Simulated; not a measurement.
Reactions of BFH₆Si₂, SMILES `F[SiH2]B[SiH3]`.

Program: an electronic-structure code. Geometries: PBE0-D4/def2-TZVP. ΔE: electronic, gas phase. CCSD(T)/CBS is the MP2 limit (def2-TZVPP, def2-QZVPP) plus CCSD(T) − MP2 in def2-TZVPP, frozen cores. This one scheme is used for every species. One conformer a species, not always the lowest.

| reaction | CCSD(T)/CBS(def2) (eV) |
| --- | --- |
| `F[SiH2]B[SiH3]` + `C=N` → `C=NB[SiH3]` + `F[SiH3]` | -1.50 |
| `F[SiH2]B[SiH3]` + `[SiH3][SiH3]` → `[SiH3]B[SiH2][SiH3]` + `F[SiH3]` | -0.13 |
| `F[SiH2]B[SiH3]` + `OB1N[SiH2]1` → `[SiH3]OB1N[SiH2]1` + `B[SiH2]F` | ? |
| `F[SiH2]B[SiH3]` + `OB[SiH3]` → `[SiH3]BO[SiH3]` + `B[SiH2]F` | -0.93 |
| `F[SiH2]B[SiH3]` + `NC(O)(O)F` → `NC(O)(F)O[SiH3]` + `B[SiH2]F` | -0.93 |
| `F[SiH2]B[SiH3]` + `OCS` → `[SiH3]BOCS` + `F[SiH3]` | -1.72 |
| `F[SiH2]B[SiH3]` + `OCO` → `OCO[SiH3]` + `B[SiH2]F` | -0.85 |
| `F[SiH2]B[SiH3]` + `CC=S` → `[SiH3]CC=S` + `B[SiH2]F` | ? |
| `F[SiH2]B[SiH3]` + `[OH][Al]([O][SiH3])[O][SiH3]` → `[SiH3][O][Al]([O][SiH3])[O][SiH3]` + `B[SiH2]F` | ? |

Fill in the missing values. (Best estimate.)

Computed: `F[SiH2]B[SiH3]` + `OB1N[SiH2]1` → `[SiH3]OB1N[SiH2]1` + `B[SiH2]F`: -1.09 eV; `F[SiH2]B[SiH3]` + `CC=S` → `[SiH3]CC=S` + `B[SiH2]F`: -0.09 eV; `F[SiH2]B[SiH3]` + `[OH][Al]([O][SiH3])[O][SiH3]` → `[SiH3][O][Al]([O][SiH3])[O][SiH3]` + `B[SiH2]F`: -1.20 eV.

Largest T1 diagnostic: 0.017, for `C=NB[SiH3]`.

Wall times of runs on species here: PBE0-D4/def2-TZVP vibrational analysis (16 runs), 7.5 s to 3.7 min each. They ran on 2 to 8 threads of various AMD EPYC, Arm Neoverse and Intel Xeon processors (where recorded), plus one NVIDIA H100 GPU for one of the runs. Some shared hosts and GPUs; development build.
